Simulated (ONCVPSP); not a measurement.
**What the settings do to the ONCV potential of Ac (Z = 89)**

Base potential:

* Element: Ac
* Generator: ONCVPSP 4.0.1
* Type: optimised norm-conserving Vanderbilt (ONCV)
* Functional: LDA (Perdew-Wang 92)
* Relativity: fully relativistic
* Frozen core: [Xe] 4f14 5d10
* Valence charge: 11
* Reference configuration: 6s2 6p6 6d1 7s1.75 7p0.25
* Partial waves: 6s+7s: rc 3.00 bohr, ncon 3, nbas 6, qcut 5.1 1/bohr, 2 projectors; 6p+7p: rc 3.35 bohr, ncon 3, nbas 6, qcut 5 1/bohr, 3 projectors, debl 0.8 Ha; 6d: rc 3.70 bohr, ncon 4, nbas 9, qcut 3.6 1/bohr, 3 projectors, debl 2.5 Ha; f scattering state at 0.46 Ha: rc 3.80 bohr, ncon 4, nbas 7, qcut 2.6 1/bohr, 2 projectors, debl 3.9 Ha
* Local potential: polynomial inside 2.05 bohr (lpopt 5, dvloc0 0 Ha)
* Core correction: polynomial model core, fcfact 0.65

Open shells are filled in proportion to 2j + 1.

In the f channel the program set the typed energies aside and used -0.006, 3.894 Ha (j = l + 1/2; the other j can differ).

All-electron outer shells of the reference configuration (LDA (PZ), scalar-relativistic, ld1.x):

```
shell  level (eV)  outermost node (bohr)  outermost maximum (bohr)
   5d      -80.52                   0.45                      0.86
   6s      -41.16                   0.83                      1.45
   6p      -20.58                   0.95                      1.75
   7s       -4.30                   1.90                      3.71
   6d       -2.63                   1.17                      2.65
   7p       -1.42                   2.39                      5.20
```

Cutoffs, loose and tight: the cutoffs (Ha) at which the residual kinetic energy of the hardest occupied pseudo-wave falls to 1 and 0.1 mHa per electron. They do not see the model core or the augmentation charge, which bear on the density cutoff. Test errors are all-electron minus pseudo excitation energies from the reference, over the configurations 6s2 6p6 6d1 7s2 7p0; 6s2 6p6 6d1 7s1 7p0; 6s2 6p6 6d1 7s0 7p0; 6s2 6p6 6d1 7s0 7p1. A dash means not determined; rows that change the core or the reference have their own tests.

```tsv
change	outcome	cutoff, loose	cutoff, tight	bound ghosts	GHOST(+) flags above zero	largest test error (meV)
base	generated, projector energies reset by the program	6.4 Ha	8.4 Ha	none	s, p3/2	-5.9
s: qcut 3.6; p: qcut 3.5; d: qcut 2.5; f: qcut 1.8	generated, projector energies reset by the program	4.5 Ha	19 Ha	none	s, p3/2, d5/2, d3/2	-15
s: qcut 4.2; p: qcut 4.1; d: qcut 2.9; f: qcut 2.1	generated, projector energies reset by the program	5.0 Ha	6.7 Ha	none	s, d5/2, d3/2	-9.5
s: qcut 6.3; p: qcut 6.2; d: qcut 4.5; f: qcut 3.2	generated, projector energies reset by the program	7.2 Ha	9.5 Ha	none	s, f7/2, f5/2	-4.6
```

(1) What comes out with this change to the base: s: qcut 7.2; p: qcut 7.1; d: qcut 5.1; f: qcut 3.7?

(2) What comes out with this change to the base: s: qcut 5.6; p: qcut 5.5; d: qcut 4; f: qcut 2.9?

(3) What comes out with this change to the base: s: qcut 5; p: qcut 4.9; d: qcut 3.5; f: qcut 2.5?

Results:

(1) outcome: generated, projector energies reset by the program; cutoff, loose: 7.4 Ha; cutoff, tight: 9.7 Ha; bound ghosts: none; GHOST(+) flags above zero: s, p3/2, f7/2, f5/2; largest test error (meV): -4.4.

(2) outcome: generated, projector energies reset by the program; cutoff, loose: 7.0 Ha; cutoff, tight: 9.2 Ha; bound ghosts: none; GHOST(+) flags above zero: s, p3/2; largest test error (meV): -4.7.

(3) outcome: generated, projector energies reset by the program; cutoff, loose: 6.3 Ha; cutoff, tight: 8.2 Ha; bound ghosts: none; GHOST(+) flags above zero: s, p3/2, f7/2, f5/2; largest test error (meV): -6.2.

Timing: 7 timed runs behind this took 15 to 18 s of wall time each (median 16 s), on one thread (processor not recorded).
